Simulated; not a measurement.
The same group exchange along the group B, Ga, In.

Gas-phase electronic energies from the program, PBE0-D4/def2-TZVP geometries. CBS: MP2 limit from def2 TZ/QZ plus the TZ coupled-cluster correction, frozen cores. This one scheme is used for every species. DFT in def2-TZVPP. Elements past krypton have def2 core potentials. For Ga, In, Se outer-core shells are correlated without core-valence functions, which leaves a few kJ/mol of doubt a bond. Scalar relativity is left out up to krypton. Each species was taken in one conformer, which may not be the lowest.

| reaction | CCSD(T)/CBS(def2) (kJ/mol) |
| --- | --- |
| `C[Se]BCl` + `C#C` → `C#C[Se]C` + `BCl` | 115 |
| `C[Se][GaH][Cl]` + `C#C` → `C#C[Se]C` + `[Cl][GaH2]` | 145 |
| `C[Se][InH][Cl]` + `C#C` → `C#C[Se]C` + `[Cl][InH2]` | ? |

Q: Fill in the missing values. (An estimate is asked.)

A: The calculation gave: `C[Se][InH][Cl]` + `C#C` → `C#C[Se]C` + `[Cl][InH2]`: +148.8 kJ/mol.

Largest T1 diagnostic: 0.014, for `[Cl][InH2]`.

Wall-clock times of runs on species here: PBE0-D4/def2-TZVP vibrational analysis (8 runs), 3.1 s to 2.7 min each. They ran on 2 to 4 threads of various AMD EPYC and Arm Neoverse processors (where recorded), plus one NVIDIA H100 GPU for one of the runs. Some shared hosts and GPUs; development build.
